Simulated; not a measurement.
Here is a job for the program.
Input:
```yaml
crystal:
  periodic: [false, false, false]
  atoms:
    - {symbol: F, position_ang: [-0.57610000, -0.63500000, -1.04370000]}
    - {symbol: C, position_ang: [-0.07440000, -0.00180000, 0.00350000]}
    - {symbol: F, position_ang: [-0.57130000, 1.22370000, 0.02310000]}
    - {symbol: F, position_ang: [-1.27740000, -1.88160000, 3.28400000]}
    - {symbol: Cl, position_ang: [1.69720000, 0.04150000, -0.08000000]}
basis:
  gaussian:
    orbitals: STO-3G
hamiltonian:
  xc: b3lyp
magnetization: {spin_polarized: true, initial_magnetization: 2}
```

Q: What does this run give for the number of basis functions, total energy?

A: 
The number of basis functions is 29. The total energy comes out as -787.7947 Eh.
